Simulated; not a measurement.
`CC#[C][Zn][Cl]` and `CC#C[SiH3]` differ in one atom or group.

PBE0-D4/def2-TZVP geometries, multiplicity 1.

Scalar relativity is left out up to krypton.

| property | `CC#[C][Zn][Cl]` |
| --- | --- |
| size of the dipole moment (PBE/def2-TZVPP) / D | 3.02 |
| HOMO energy (PBE/def2-TZVPP) / eV | -6.62 |
| LUMO energy (ωB97M-V/def2-TZVPP) / eV | 0.92 |
| LUMO energy (PBE0/def2-TZVPP) / eV | -0.63 |
| size of the dipole moment (ωB97M-V/def2-TZVPP) / D | 2.97 |
| HOMO–LUMO gap (PBE/def2-TZVPP) / eV | 5.19 |

(1) Give the same properties after the change, and the shifts. (Best estimate.)

## Answers

(1) Computed: 
```tsv
property	`CC#C[SiH3]`	shift
size of the dipole moment (PBE/def2-TZVPP) / D	1.68	-1.34
HOMO energy (PBE/def2-TZVPP) / eV	-6.54	0.08
LUMO energy (ωB97M-V/def2-TZVPP) / eV	2.21	1.29
LUMO energy (PBE0/def2-TZVPP) / eV	0.24	0.87
size of the dipole moment (ωB97M-V/def2-TZVPP) / D	1.64	-1.33
HOMO–LUMO gap (PBE/def2-TZVPP) / eV	5.85	0.66
```

With PBE0 the HOMO rises by 0.06 eV and the LUMO rises by 0.87 eV, so the gap widens by about 0.81 eV. PBE moves the HOMO by 0.08 eV and ωB97M-V by 0.06 eV. Dipoles are sizes alone; their direction can turn.

Positive LUMOs are unbound, so they and the gaps depend on the basis.

Wall-clock times of runs on species here (8 to 10 atoms): PBE0-D4/def2-TZVPP single point (2 runs), 3.2 to 3.3 s each; PBE0-D4/def2-TZVP vibrational analysis (2 runs), 1.9 to 2.7 min each. They ran on 2 to 4 threads of Arm Neoverse V1 or Arm Neoverse V2. The hosts were shared, and the program was a development build.
